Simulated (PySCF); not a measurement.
## Spin-Hamiltonian simulation

Molecule: `COC(=O)C1CC1`, C₅H₈O₂.

Molfile (atoms numbered from 1):
```
C5H8O2
     RDKit          3D

 15 15  0  0  0  0  0  0  0  0999 V2000
    2.6999    0.2847    0.4137 C   0  0  0  0  0  0  0  0  0  0  0  0
    1.4589   -0.3772    0.5786 O   0  0  0  0  0  0  0  0  0  0  0  0
    0.4099    0.1997   -0.0188 C   0  0  0  0  0  0  0  0  0  0  0  0
    0.4920    1.2180   -0.6603 O   0  0  0  0  0  0  0  0  0  0  0  0
   -0.8388   -0.5666    0.2073 C   0  0  0  0  0  0  0  0  0  0  0  0
   -1.8428   -0.5826   -0.9210 C   0  0  0  0  0  0  0  0  0  0  0  0
   -2.1210    0.2251    0.2926 C   0  0  0  0  0  0  0  0  0  0  0  0
    2.6726    1.2875    0.8657 H   0  0  0  0  0  0  0  0  0  0  0  0
    3.4508   -0.3362    0.9160 H   0  0  0  0  0  0  0  0  0  0  0  0
    2.9476    0.3963   -0.6522 H   0  0  0  0  0  0  0  0  0  0  0  0
   -0.7319   -1.4591    0.8263 H   0  0  0  0  0  0  0  0  0  0  0  0
   -2.3951   -1.5118   -1.0800 H   0  0  0  0  0  0  0  0  0  0  0  0
   -1.5519   -0.0461   -1.8276 H   0  0  0  0  0  0  0  0  0  0  0  0
   -2.8730   -0.1258    1.0033 H   0  0  0  0  0  0  0  0  0  0  0  0
   -2.0190    1.3101    0.2098 H   0  0  0  0  0  0  0  0  0  0  0  0
  1  2  1  0
  2  3  1  0
  3  4  2  0
  3  5  1  0
  5  6  1  0
  6  7  1  0
  7  5  1  0
  1  8  1  0
  1  9  1  0
  1 10  1  0
  5 11  1  0
  6 12  1  0
  6 13  1  0
  7 14  1  0
  7 15  1  0
M  END
```

- couplings computed with B3LYP/pcJ-1 (without the spin–dipole term)
- NMR shieldings at B97-2/pcSseg-2/GIAO
- PBE0-D3(BJ)/def2-SVP structure
- program: PySCF 2.14
- gas phase, equivalent nuclei averaged, no relativistic terms, single conformer

References, each an isolated molecule treated in the same way: 1H (σref 31.36) against TMS.

Shifts (ppm): H11 1.55, H12/H14 0.75, H13/H15 1.05.
Couplings (Hz): H11–H12, H11–H14: 9.1; H11–H13, H11–H15: 5.2; H12–H13, H14–H15: -4.2; H12–H14: 10.3; H12–H15, H13–H14: 7.8; H13–H15: 11.2.

The 5-spin Hamiltonian (Zeeman plus full scalar coupling among like nuclei) was diagonalised exactly; lines are Lorentzian, 0.4 Hz wide, and the maxima above 3 % are listed with the tallest set to 100.

(1) Give the 1H peak list of this spin system at 60 MHz.

(2) And at 800 MHz?

(3) Among coupled protons with different shifts, which pair is furthest from first order, and how does the field change that?

## Answers

(1) 
```
   Hz    ppm  height
108.3  1.805       6
103.3  1.722       8
102.6  1.709       9
100.4  1.673       8
 99.0  1.649       9
 96.6  1.609      11
 95.4  1.589      12
 94.4  1.573      27
 90.7  1.512      12
 89.8  1.497      15
 88.0  1.467      17
 86.4  1.439      15
 85.2  1.419      17
 80.4  1.340      25
 73.4  1.223      11
 68.7  1.145      10
 67.4  1.123      38
 64.0  1.066     100
 63.3  1.055      33
 62.4  1.040      24
 61.7  1.028      28
 61.4  1.022      48
 59.6  0.993      22
 59.0  0.983      26
 58.0  0.966      21
 56.6  0.943      29
 55.0  0.916      15
 53.6  0.893      24
 52.6  0.877      24
 50.9  0.848      36
 50.4  0.839      98
 47.0  0.783      42
 44.4  0.740      36
 42.4  0.707      25
 41.4  0.689      26
 40.7  0.678      26
 39.0  0.650      16
 37.6  0.627      17
 36.8  0.613       4
 32.4  0.539      10
```

(2) 
Hz from δ = 0 (height): 1254.4 (18), 1249.2 (36), 1245.3 (34), 1244.0 (20), 1240.1 (70), 1236.2 (20), 1234.9 (36), 1231.0 (37), 1225.8 (20), 849.2 (18), 848.4 (21), 844.4 (79), 843.1 (23), 840.9 (100), 839.2 (78), 837.2 (26), 835.8 (91), 832.0 (22), 831.1 (19), 610.9 (20), 609.9 (22), 606.2 (98), 602.8 (75), 601.8 (24), 600.9 (24), 598.8 (22), 597.9 (25), 597.1 (85), 593.6 (77), 589.7 (20), 588.8 (17)

(3) H12 and H15: Δν/J is about 2.3 at 60 MHz (strongly coupled) and 30.8 at 800 MHz (close to first order). J in Hz doesn't depend on the field, while Δν in Hz grows in proportion to it. The system also holds chemically equivalent protons that couple differently to a partner (AA′BB′ or AA′XX′ type), and that part stays second order at any field.

Unscaled 3J(H,H) at this level run about 10 % above measured values.

Wall time of the runs with 15 atoms in the input: B3LYP/pcJ-1 indirect spin-spin coupling, 46 s; B97-2/pcSseg-2 NMR shielding, 65 s. They ran on one thread (processor not recorded). Each time covers all that its run computed.
